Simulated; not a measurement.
Reaction (ligand exchange at the Si–C bond): `[SiH3][CH2][AlH][Cl]` + `OB1N[SiH2]1` → `[SiH3]OB1N[SiH2]1` + `[CH3][AlH][Cl]`

Computed with an electronic-structure code on PBE0-D4/def2-TZVP structures; ΔE is electronic, products minus reactants. CCSD(T)/CBS is the MP2 limit (def2-TZVPP, def2-QZVPP) plus CCSD(T) − MP2 in def2-TZVPP, frozen cores. Functionals use def2-TZVPP. Each species was taken in one conformer, which may not be the lowest.

`[SiH3][CH2][AlH][Cl]`:

```xyz
10

Si   -0.208   -1.363    0.500
C    -0.724    0.351   -0.039
Al    0.722    1.422   -0.749
Cl    1.962    2.434    0.613
H     0.776   -1.277    1.612
H    -1.365   -2.182    0.952
H     0.446   -2.078   -0.633
H    -1.503    0.252   -0.803
H    -1.158    0.860    0.829
H     1.052    1.580   -2.283
```

`OB1N[SiH2]1`:

```xyz
8

O     1.974   -0.236   -0.755
B     0.695   -0.111   -0.340
N    -0.018    0.292    0.788
Si   -1.227   -0.176   -0.400
H     2.622    0.024   -0.094
H     0.139    0.642    1.721
H    -2.067   -1.349   -0.040
H    -2.118    0.914   -0.880
```

`[SiH3]OB1N[SiH2]1`:

Z-matrix (Å, degrees):
```
Si
O 1 1.651
H 1 1.483 2 108.4
H 1 1.483 2 108.1 3 118.7
H 1 1.484 2 110.4 3 -120.7
B 2 1.346 1 131.9 3 117.4
Si 6 1.933 2 161.9 1 0.6
N 6 1.387 2 136.7 1 -179.5
H 7 1.488 6 125.8 2 -88.9
H 7 1.488 6 125.8 2 88.8
H 8 1.009 6 139.1 2 0.0
```

`[CH3][AlH][Cl]`:

Z-matrix (Å, degrees):
```
C
Al 1 1.938
H 1 1.091 2 112.6
H 1 1.095 2 110.5 3 121.1
H 1 1.095 2 110.6 3 -121.2
Cl 2 2.105 1 119.4 3 0.3
H 2 1.579 1 124.6 3 -179.6
```

| level | ΔE (kcal/mol) | difference from CCSD(T)/CBS |
| --- | --- | --- |
| PBE0-D4 | -18.6 | 2.3 |
| ωB97X-V | -20.6 | 0.3 |
| r2SCAN | -20.4 | 0.5 |
| MP2/def2-TZVPP | -20.9 | 0.0 |
| SCS-MP2/def2-TZVPP | -22.1 | -1.2 |
| CCSD/def2-TZVPP | -21.3 | -0.4 |
| MP2/def2-QZVPP | -21.1 | -0.2 |
| SCS-MP2/def2-QZVPP | -22.2 | -1.3 |
| HF/CBS(def2) | -26.0 | -5.1 |
| CCSD/CBS(def2) | -21.5 | -0.6 |
| CCSD(T)/CBS | -20.9 | 0 |

Largest T1 diagnostic among the species: 0.013.

From PBE to PBE0 (25 % exact exchange), in def2-TZVPP and without D4, ΔE moves by −0.8 kcal/mol. In def2-TZVPP, CCSD(T) changes the Hartree–Fock value by +4.8 kcal/mol (the triples alone add +0.6 kcal/mol) and MP2 changes it by +4.6 kcal/mol.

CCSD(T)/CBS has its own doubt, a few kJ/mol and more with outer-core shells, so smaller differences from it don't rank the levels.

Wall-clock times of runs on species here (7 to 11 atoms): PBE0-D4/def2-TZVPP single point (4 runs), 1.1 to 8.5 s each on 2 to 4 threads; wB97X-V/def2-TZVPP single point (4 runs), 2.8 to 20 s each on 2 to 4 threads; MP2/def2-QZVPP single point (4 runs), 7.5 to 47 s each on 2 to 4 threads; PBE0-D4/def2-TZVP relaxation (4 runs), 8 s to 1.9 min each on 2 to 4 threads; CCSD(T)/def2-TZVPP single point (4 runs), 16 s to 6.2 min each on 2 to 4 threads; PBE0-D4/def2-TZVP vibrational analysis (3 runs), 58 s to 5.2 min each on 2 threads. They ran on various AMD EPYC, Arm Neoverse and Intel Xeon processors (where recorded). Some hosts were shared with other jobs. The program was a development build.
